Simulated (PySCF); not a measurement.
Compound: C3H8F3OPSi.
Atom-mapped SMILES: `[CH3:1][P@:2](=[O:3])([CH2:4][SiH3:5])[C:6]([F:7])([F:8])[F:9]` (hydrogens: H10, H11, H12 on C1; H13, H14 on C4; H15, H16, H17 on Si5)

Cartesian coordinates in Å at the PBE0-D3(BJ)/def2-SVP level; atoms count from 1:
```
atom  x, y, z in Å
C1     1.9263   -1.1634    0.2886
P2     0.5542   -0.0462    0.6490
O3     0.3394    0.2770    2.0906
C4    -0.9225   -0.6301   -0.2148
Si5   -2.4997    0.1020    0.5627
C6     1.0437    1.4570   -0.3836
F7     2.2006    1.9608    0.0428
F8     1.1984    1.1167   -1.6747
F9     0.1210    2.4126   -0.3274
H10    2.0482   -1.3162   -0.7927
H11    1.7296   -2.1245    0.7852
H12    2.8439   -0.7300    0.7115
H13   -0.8566   -0.4033   -1.2909
H14   -0.9706   -1.7268   -0.1105
H15   -2.7538   -0.5354    1.8828
H16   -2.3818    1.5786    0.7013
H17   -3.6322   -0.2166   -0.3601
```

Level: PBE0/pcSseg-1 in PySCF, non-relativistic, on one gas-phase PBE0-D3(BJ)/def2-SVP geometry that isn't relaxed in the solvent. The solvent is an IEF-PCM continuum (van der Waals radii × 1.2). Only the electrostatic response of the medium enters.

```json
{"run": "gas", "E − E(gas) (kcal/mol)": "0.00", "HOMO (eV)": "-8.27", "HOMO–LUMO gap (eV)": "8.77", "dipole (D)": "4.12"}
{"run": "P", "E − E(gas) (kcal/mol)": "-9.04", "HOMO (eV)": "-8.39", "HOMO–LUMO gap (eV)": "9.19", "dipole (D)": "5.61"}
{"run": "Q", "E − E(gas) (kcal/mol)": "-6.41", "HOMO (eV)": "-8.35", "HOMO–LUMO gap (eV)": "9.09", "dipole (D)": "5.12"}
```

**Question.** The runs were made in acetonitrile and chloroform. Which run belongs to which solvent?

**Answer.** P = acetonitrile, Q = chloroform. The dielectric constants are 4.711 (chloroform), 35.69 (acetonitrile), and the energy falls further as ε rises. In this model the ground state sees the solvent through ε alone.

**Question.** How constant is the ratio of the lowering to (ε − 1)/(2ε + 1)?

**Answer.** 
```csv
solvent,(ε − 1)/(2ε + 1),E − E(gas) (kcal/mol),ratio (kcal/mol),polarisation term (kcal/mol)
chloroform,0.356,-6.41,-18.0,-7.33
acetonitrile,0.479,-9.04,-18.9,-10.98
```

The ratio changes by +4.8 % in size from chloroform to acetonitrile. The polarisation term is half the interaction of the solute with the induced surface charges.

On an Intel Xeon 6975P-C with one thread (shared host), this took 30 s wall and 1.2 GiB of memory at its peak. This is the whole shielding run at PBE0/pcSseg-1 in acetonitrile, SCF included.
